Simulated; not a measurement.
Basis-set extrapolation for `CN1BC1F` (PBE0-D4/def2-TZVP geometry, frozen core). Multiplicity 1, RHF reference.

```tsv
	def2-TZVPP	def2-QZVPP
HF	-257.287035	-257.298812
MP2 correlation	-0.885569	-0.952148
CCSD(T) correlation	-0.950083	not run
```

Energies in hartree. Use E(X) = E(∞) + A·exp(−7.88·√X) for Hartree–Fock and E(X) = E(∞) + B·X^(−2.97) for correlation, with X = 3 and 4, and add CCSD(T) minus MP2 of the smaller set to the MP2 limit.

**Question.** What is the CCSD(T) energy at the basis-set limit?

**Answer.** HF limit: -257.298812 + (-0.011777) × 0.13774 = -257.30043. MP2 limit: -0.952148 + (-0.066579) × 0.74074 = -1.00147. Higher-order term: -0.950083 − (-0.885569) = -0.06451. Total: -258.36641 hartree, 3.52 eV below CCSD(T)/def2-TZVPP.

Wall-clock times of runs on this molecule (10 atoms): PBE0-D4/def2-TZVPP single point, 9.6 s; PBE0-D4/def2-TZVP vibrational analysis, 9.2 min. They ran on 2 threads of AMD EPYC. The hosts were shared, and the program was a development build.
